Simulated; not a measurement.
Pm III, configuration [Xe] 4f5.

Method: Dirac Kohn-Sham, PBE, spin-unpolarised, spherical densities, finite nucleus; open shells are shared between the two j in proportion to 2j + 1; Fermi nuclear charge, rms radius 4.962 fm; computed with a radial shooting solver on a logarithmic mesh with Libxc functionals.

Energy parts (eV):
part                      energy
total                 -272819.02
kinetic                294971.94
electron-nucleus      -666719.68
Hartree                105170.72
exchange-correlation    -6241.99

Orbitals (lengths in bohr, moments of r in powers of bohr; r(max) is where P^2 peaks):
1s1/2: occ. 2; eigenvalue (eV) -44987.67; <r^4> 1.418e-06; r(max) 0.01479; <1/r> 67.42
2s1/2: occ. 2; eigenvalue (eV) -7322.149; <r^4> 0.0002288; r(max) 0.08396; <1/r> 15.99
2p1/2: occ. 2; eigenvalue (eV) -6934.929; <r^4> 0.0001427; r(max) 0.06370; <1/r> 15.97
2p3/2: occ. 4; eigenvalue (eV) -6374.699; <r^4> 0.0001825; r(max) 0.06924; <1/r> 14.30
3s1/2: occ. 2; eigenvalue (eV) -1606.839; <r^4> 0.009086; r(max) 0.2388; <1/r> 5.804
3p1/2: occ. 2; eigenvalue (eV) -1440.761; <r^4> 0.008353; r(max) 0.2258; <1/r> 5.718
3p3/2: occ. 4; eigenvalue (eV) -1328.104; <r^4> 0.01005; r(max) 0.2376; <1/r> 5.297
3d3/2: occ. 4; eigenvalue (eV) -1039.403; <r^4> 0.007464; r(max) 0.1898; <1/r> 5.169
3d5/2: occ. 6; eigenvalue (eV) -1014.988; <r^4> 0.007905; r(max) 0.1932; <1/r> 5.063
4s1/2: occ. 2; eigenvalue (eV) -329.9029; <r^4> 0.2294; r(max) 0.5524; <1/r> 2.414
4p1/2: occ. 2; eigenvalue (eV) -266.7103; <r^4> 0.2655; r(max) 0.5590; <1/r> 2.308
4p3/2: occ. 4; eigenvalue (eV) -242.1361; <r^4> 0.3188; r(max) 0.5843; <1/r> 2.167
4d3/2: occ. 4; eigenvalue (eV) -138.2055; <r^4> 0.4789; r(max) 0.5981; <1/r> 1.947
4d5/2: occ. 6; eigenvalue (eV) -133.8391; <r^4> 0.5084; r(max) 0.6063; <1/r> 1.911
5s1/2: occ. 2; eigenvalue (eV) -54.9699; <r^4> 8.030; r(max) 1.291; <1/r> 0.9229
5p1/2: occ. 2; eigenvalue (eV) -38.0707; <r^4> 13.59; r(max) 1.414; <1/r> 0.8113
5p3/2: occ. 4; eigenvalue (eV) -34.7683; <r^4> 16.85; r(max) 1.488; <1/r> 0.7624
4f5/2: occ. 2.14286; eigenvalue (eV) -15.4461; <r^4> 6.274; r(max) 0.6343; <1/r> 1.320
4f7/2: occ. 2.85714; eigenvalue (eV) -14.9716; <r^4> 6.805; r(max) 0.6395; <1/r> 1.304

The highest occupied level is 4f7/2 at -14.972 eV. The electron density at the nucleus is 4.927e+05 e/bohr^3. For comparison, the ionisation energy in NIST's Atomic Spectra Database is 22.4 eV (semi-empirical). In exact Kohn-Sham theory the highest level is minus the ionisation energy, but local and semilocal functionals leave it too shallow, through self-interaction and a potential that decays too fast; potentials with the right tail come closer. The density falls to 0.001 e/bohr^3 at r = 3.57 bohr.

Beside tabulated values, note that spin-unpolarised runs miss the spin-polarisation part of the exchange energy of open shells.

Timing: the run behind this needed 0.14 s of wall time on one thread (processor not recorded).
